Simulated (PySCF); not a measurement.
# Rf⁶⁹⁺: fine-structure interval

Rf⁶⁹⁺ [Ar] 3d10 4s2 4p5 [4p1/2^2 4p3/2^3, M_J = 3/2] → Rf⁶⁹⁺ [Ar] 3d10 4s2 4p5 [4p1/2^1 4p3/2^4, M_J = 1/2], as a difference of total energies. All numbers are calculated (PySCF 2.14, the two-component X2C-1e Hamiltonian, in an even-tempered Gaussian basis (15 s from 14 bohr⁻², ratio 2.8; 14 p from 18 bohr⁻², ratio 2.8; 9 d from 32 bohr⁻², ratio 2.8; 4 f from 77 bohr⁻², ratio 3)). Correlated levels: [Ne] frozen; the 74 highest virtual spinors dropped. "Screened" scales the spin-orbit matrix elements by Boettger's factors to mimic the two-electron term; Breit and QED terms are absent.

```
                    method  fine-structure interval (cm⁻¹)
 GHF (screened spin-orbit)                         4840700
GMP2 (screened spin-orbit)                         4838300
     GHF (bare spin-orbit)                         4964600
```
